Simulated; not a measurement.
B(Me)2(SiH3) (C2H9BSi), SMILES CB(C)[SiH3].

The structure is a stationary point at PBE0-D3(BJ)/def2-SVP. This is a generated structure with no PubChem entry under its InChIKey; it may be hypothetical.

Two levels are set side by side: PBE/def2-SVPD and CAM-B3LYP/def2-SVPD. Energy differences of separate SCF runs at the same geometry; the states with an electron removed or added have multiplicity 2 and 2. Differences are taken from unrounded values.

```csv
quantity,PBE
vertical ionisation energy (eV),9.37
vertical singlet–triplet gap (eV),3.69
```

### Question
These are the PBE values. What does CAM-B3LYP give? (An estimate is asked for; the answer gives what the named calculation found.)

### Answer

| quantity | CAM-B3LYP | PBE minus CAM-B3LYP |
|---|---|---|
| vertical ionisation energy (eV) | 9.76 | -0.40 |
| vertical singlet–triplet gap (eV) | 4.08 | -0.39 |
